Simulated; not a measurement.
Neutral thorium, configuration [Rn] 6d2 7s2 (the NIST ground configuration). All-electron calculation, scalar-relativistic Kohn-Sham, r2SCAN, spin-polarised, spherical densities, finite nucleus; open shells are filled with parallel spins first (spin-orbit coupling, left out, can overturn this in heavy ions); meta-GGA in the generalised Kohn-Sham scheme; Fermi nuclear charge, rms radius 5.7848 fm; hard spherical wall at 3 bohr. Program: a radial shooting solver on a logarithmic mesh with Libxc functionals.

Unscreened Slater integrals over Kohn-Sham orbitals (cm^-1). They are taken over the spin-up orbitals. Empty in this configuration: 7p.

\begin{tabular}{lr}
integral & value \\ \hline
F0(7s,7s) & 105640 \\
F0(7s,6d) & 104880 \\
G2(7s,6d) & 26199 \\
F0(7s,6p) & 108710 \\
G1(7s,6p) & 16861 \\
F0(7s,6s) & 113810 \\
G0(7s,6s) & 11346 \\
F0(7s,7p) & 106630 \\
G1(7s,7p) & 62555 \\
F0(6d,6d) & 106080 \\
F2(6d,6d) & 61062 \\
F4(6d,6d) & 44202 \\
F0(6d,6p) & 109770 \\
F2(6d,6p) & 61707 \\
G1(6d,6p) & 70248 \\
G3(6d,6p) & 47447 \\
F0(6d,6s) & 113860 \\
G2(6d,6s) & 43867 \\
F0(6d,7p) & 105700 \\
F2(6d,7p) & 52272 \\
G1(6d,7p) & 16279 \\
G3(6d,7p) & 17706 \\
F0(6p,6p) & 114860 \\
F2(6p,6p) & 66452 \\
F0(6p,6s) & 120300 \\
G1(6p,6s) & 80263 \\
F0(6p,7p) & 109990 \\
F2(6p,7p) & 54357 \\
G0(6p,7p) & 10687 \\
G2(6p,7p) & 17628 \\
F0(6s,6s) & 127670 \\
F0(6s,7p) & 115600 \\
G1(6s,7p) & 22167 \\
F0(7p,7p) & 107930 \\
F2(7p,7p) & 52386 \\
\end{tabular}

Derived for the open shells (J is the average intra-shell exchange parameter used in DFT+U). 6d: Racah B = F2/49 - 5 F4/441 = 745.0 cm^-1, C = 35 F4/441 = 3508 cm^-1, C/B = 4.71, F4/F2 = 0.724, J = (F2 + F4)/14 = 7519 cm^-1.

Time and hardware: the calculation behind this took 0.37 s of wall time on one thread (processor not recorded).
